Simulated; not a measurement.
The gradient vanishes at this geometry of 1,3,5-trisilacyclohexane (point group C3v).

```xyz
18

C     -1.5501    -0.9206     0.1334
Si    -1.5369     0.8168    -0.6015
C      0.1490     1.1681    -1.3716
Si     1.5973     0.8954    -0.1940
C      1.5079    -0.8437     0.5314
Si    -0.1442    -1.2454     1.3486
H     -1.4776    -1.6519    -0.6916
H     -2.5174    -1.1022     0.6323
H     -2.6210     0.9601    -1.6265
H     -1.8019     1.8146     0.4842
H      0.2794     0.5082    -2.2481
H      0.1723     2.2043    -1.7502
H      2.8990     1.0983    -0.9090
H      1.5268     1.8983     0.9167
H      2.3232    -0.9801     1.2624
H      1.6854    -1.5726    -0.2797
H     -0.3231    -0.3755     2.5553
H     -0.1681    -2.6720     1.8080
```
Charge 0, spin multiplicity 1.

Is this stationary point a minimum or a saddle point for PBE0/def2-SVP, restricted? Give the evidence from the Hessian.

Minimum. Modes (cm⁻¹): 112, 112, 184, 220, 221, 290 (the lowest ones).
